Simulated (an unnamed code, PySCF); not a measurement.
B(Me)2(OH)(NH3) (C2H10BNO), SMILES OB(C)C.N (of its parts, which are bonded in the computed structure), neutral, multiplicity 1. Atoms are numbered in the order given.

```xyz
15

B     -0.1388     0.0336     0.0763
C     -0.0632     1.6381    -0.0773
H      0.9286     2.0693     0.1490
H     -0.7754     2.1039     0.6235
H     -0.3565     1.9783    -1.0869
C      0.3260    -0.5592     1.5073
H      1.3327    -0.2277     1.8169
H      0.3236    -1.6660     1.5473
H     -0.3644    -0.2157     2.2963
O     -1.3614    -0.5083    -0.4554
H     -1.6628    -1.2512     0.0716
N      1.0365    -0.5324    -1.0385
H      1.1002    -1.5504    -1.0132
H      1.9645    -0.1412    -0.8778
H      0.7223    -0.2606    -1.9707
```
Charge 0, spin multiplicity 1.

Geometry: PBE0-D3(BJ)/def2-SVP. The structure was generated by enumeration; whether it is a known compound was not checked. Other conformers were not sampled.

Two levels are set side by side: PBE-D3(BJ)/def2-SVP (unnamed code) and PBE0-D3(BJ)/def2-SVP (unnamed code). Each level has its own optimised geometry; the coordinates shown are those of the second. Frequencies come from the Hessian of PySCF at each geometry. Differences are taken from unrounded values.

```json
[
 {"quantity": "mean bond length (Å)", "PBE0-D3(BJ)": "1.217", "PBE-D3(BJ)": "1.226", "PBE-D3(BJ) minus PBE0-D3(BJ)": "0.009"},
 {"quantity": "bond B1–C2 (Å)", "PBE0-D3(BJ)": "1.614", "PBE-D3(BJ)": "1.619", "PBE-D3(BJ) minus PBE0-D3(BJ)": "0.006"},
 {"quantity": "bond B1–C6 (Å)", "PBE0-D3(BJ)": "1.617", "PBE-D3(BJ)": "1.623", "PBE-D3(BJ) minus PBE0-D3(BJ)": "0.005"},
 {"quantity": "bond B1–O10 (Å)", "PBE0-D3(BJ)": "1.439", "PBE-D3(BJ)": "1.447", "PBE-D3(BJ) minus PBE0-D3(BJ)": "0.008"},
 {"quantity": "bond B1–N12 (Å)", "PBE0-D3(BJ)": "1.716", "PBE-D3(BJ)": "1.738", "PBE-D3(BJ) minus PBE0-D3(BJ)": "0.022"},
 {"quantity": "bond C2–H3 (Å)", "PBE0-D3(BJ)": "1.105", "PBE-D3(BJ)": "1.113", "PBE-D3(BJ) minus PBE0-D3(BJ)": "0.008"},
 {"quantity": "bond C2–H4 (Å)", "PBE0-D3(BJ)": "1.102", "PBE-D3(BJ)": "1.111", "PBE-D3(BJ) minus PBE0-D3(BJ)": "0.008"},
 {"quantity": "bond C2–H5 (Å)", "PBE0-D3(BJ)": "1.105", "PBE-D3(BJ)": "1.113", "PBE-D3(BJ) minus PBE0-D3(BJ)": "0.008"},
 {"quantity": "bond C6–H7 (Å)", "PBE0-D3(BJ)": "1.104", "PBE-D3(BJ)": "1.112", "PBE-D3(BJ) minus PBE0-D3(BJ)": "0.008"},
 {"quantity": "bond C6–H8 (Å)", "PBE0-D3(BJ)": "1.108", "PBE-D3(BJ)": "1.116", "PBE-D3(BJ) minus PBE0-D3(BJ)": "0.008"},
 {"quantity": "bond C6–H9 (Å)", "PBE0-D3(BJ)": "1.103", "PBE-D3(BJ)": "1.111", "PBE-D3(BJ) minus PBE0-D3(BJ)": "0.008"},
 {"quantity": "bond O10–H11 (Å)", "PBE0-D3(BJ)": "0.959", "PBE-D3(BJ)": "0.971", "PBE-D3(BJ) minus PBE0-D3(BJ)": "0.012"},
 {"quantity": "bond N12–H13 (Å)", "PBE0-D3(BJ)": "1.020", "PBE-D3(BJ)": "1.030", "PBE-D3(BJ) minus PBE0-D3(BJ)": "0.010"},
 {"quantity": "bond N12–H14 (Å)", "PBE0-D3(BJ)": "1.020", "PBE-D3(BJ)": "1.030", "PBE-D3(BJ) minus PBE0-D3(BJ)": "0.010"},
 {"quantity": "bond N12–H15 (Å)", "PBE0-D3(BJ)": "1.021", "PBE-D3(BJ)": "1.030", "PBE-D3(BJ) minus PBE0-D3(BJ)": "0.009"},
 {"quantity": "highest harmonic wavenumber (cm⁻¹)", "PBE0-D3(BJ)": "3935", "PBE-D3(BJ)": "3758", "PBE-D3(BJ) minus PBE0-D3(BJ)": "-177"},
 {"quantity": "mean harmonic wavenumber (cm⁻¹)", "PBE0-D3(BJ)": "1486", "PBE-D3(BJ)": "1437", "PBE-D3(BJ) minus PBE0-D3(BJ)": "-49"},
 {"quantity": "zero-point energy (kcal/mol)", "PBE0-D3(BJ)": "82.85", "PBE-D3(BJ)": "80.11", "PBE-D3(BJ) minus PBE0-D3(BJ)": "-2.74"}
]
```

GGA bonds tend to be longer and softer than those of functionals with exact exchange. Differences between two approximate levels are no errors against the true value.
